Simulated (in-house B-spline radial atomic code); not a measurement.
**Pa²⁺: [Rn] (5f5/2)2 (6d3/2)1**

Computed with a radial B-spline atomic code at the basis-set limit: Dirac-Hartree-Fock, average of the jj configuration, Fermi nucleus of rms radius 5.69952 fm.

Effective charges: Z_r = [3n² - l(l+1)]/(2<r>) from the radius, Z_e = n√(-2ε) from the energy, and Slater's rules. Values are occupation-weighted means over j. An effective charge above Z reflects the relativistic contraction of the inner shells.

| shell | electrons | ε (eV) | <r> (bohr) | Z_r | Z_e | Slater |
| --- | --- | --- | --- | --- | --- | --- |
| 1s | 2 | -113420 | 0.01388 | 108.08 | 91.30 | 90.70 |
| 2s | 2 | -21292 | 0.05748 | 104.39 | 79.12 | 86.85 |
| 2p | 6 | -18077 | 0.05337 | 93.68 | 72.90 | 86.85 |
| 3s | 2 | -5446.3 | 0.1495 | 90.33 | 60.02 | 79.75 |
| 3p | 6 | -4524.2 | 0.1527 | 81.88 | 54.71 | 79.75 |
| 3d | 10 | -3571.1 | 0.1404 | 74.81 | 48.60 | 69.85 |
| 4s | 2 | -1431.4 | 0.3255 | 73.73 | 41.03 | 63.25 |
| 4p | 6 | -1121 | 0.3475 | 66.19 | 36.31 | 63.25 |
| 4d | 10 | -761.41 | 0.3632 | 57.82 | 29.92 | 51.85 |
| 4f | 14 | -394.88 | 0.362 | 49.72 | 21.55 | 40.45 |
| 5s | 2 | -338.61 | 0.6871 | 54.58 | 24.94 | 33.35 |
| 5p | 6 | -239.4 | 0.7663 | 47.63 | 20.97 | 33.35 |
| 5d | 10 | -119.01 | 0.9098 | 37.92 | 14.79 | 19.85 |
| 6s | 2 | -67.918 | 1.54 | 35.06 | 13.41 | 11.55 |
| 6p | 6 | -41.24 | 1.848 | 28.69 | 10.45 | 11.55 |
| 5f | 2 | -20.642 | 1.503 | 20.96 | 6.16 | 12.65 |
| 6d | 1 | -17.642 | 2.778 | 18.36 | 6.83 | 3.00 |

The least bound orbital is 6d3/2 at -17.64 eV, and it is also the most diffuse (<r> = 2.778 bohr).

For the 1s electron the small component carries 12.4 % of the norm, the zero-frequency Breit interaction raises the level by 491.7 eV, self-energy by 334.9 eV, and vacuum polarisation lowers it by 82.2 eV.

The density falls to 0.001 bohr⁻³ at 4.089 bohr; Σ<r²> = 62.324 bohr² gives, by the non-relativistic formula and without the paramagnetism of open shells, a Langevin diamagnetic susceptibility of -49.36×10⁻⁶ cm³/mol.

Cost: the calculation behind this needed 1.8 s of wall time on one thread (processor not recorded).
